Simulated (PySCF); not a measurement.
Molecule: `C1CC[C@@H](F)[C@@H](F)O1`, C5H8F2O.

Bonds (- single, = double, # triple, : aromatic): F1-C2, C2-C3, C3-C4, C4-C5, C5-O6, O6-C7, C7-F8, C7-C2. C2 carries H9; C3 carries H10, H11; C4 carries H12, H13; C5 carries H14, H15; C7 carries H16. Stereochemistry as in F[C@@H]1CCCO[C@@H]1F. H10, H13, H14 are cis to F1 on the ring; H11, H12, H15 are trans to F1 on the ring.

Frames of a GFN2-xTB Langevin trajectory at 300 K; GIAO PBE0/pcSseg-1 shieldings in PySCF, gas phase, non-relativistic; equivalent atoms averaged within each frame.

Chemical shifts δ = σref − σ; $^{19}$F (σref 170.95) against CFCl3; $^{13}$C (σref 186.93), $^{1}$H (σref 31.72) against TMS; H2O for $^{17}$O (σref 336.08), all at this level. The references are static minima.

How do the shifts (ppm) fluctuate along the trajectory?

Results:


| time (fs) | F8 | F1 | C7 | C2 | C5 | C4 | C3 | O6 | H16 | H9 |
| --- | --- | --- | --- | --- | --- | --- | --- | --- | --- | --- |
| 250 | -182.5 | -200.3 | 109.9 | 100.3 | 60.3 | 27.5 | 22.9 | 94.9 | 6.64 | 4.80 |
| 425 | -169.8 | -213.1 | 116.2 | 96.2 | 66.9 | 25.7 | 25.9 | 119.4 | 6.16 | 5.23 |
| 625 | -186.9 | -218.1 | 108.2 | 94.2 | 70.1 | 23.2 | 31.0 | 105.4 | 5.81 | 4.72 |
| 800 | -178.0 | -198.0 | 110.2 | 97.4 | 64.9 | 34.7 | 33.1 | 116.0 | 6.29 | 3.97 |
| 1000 | -186.0 | -223.0 | 113.1 | 94.2 | 61.8 | 32.7 | 23.3 | 103.8 | 6.29 | 5.83 |
| mean of frames | -180.7 | -210.5 | 111.5 | 96.5 | 64.8 | 28.8 | 27.2 | 107.9 | 6.24 | 4.91 |
| standard deviation | 7.0 | 11.0 | 3.1 | 2.6 | 3.9 | 4.8 | 4.6 | 9.9 | 0.30 | 0.69 |

5 frames give an uncertainty of the mean of about the standard deviation over 2.2 at best, since frames this close in time may not be independent; classical motion lacks zero-point vibration, and the reference would need the same averaging.

Run times: 5 timed runs behind this (PBE0/pcSseg-1 NMR shielding; inputs of 16 atoms) took 58 to 68 s of wall time each (median 60 s), on one thread of Intel Xeon at 2.5 GHz. The hosts were shared with other jobs.
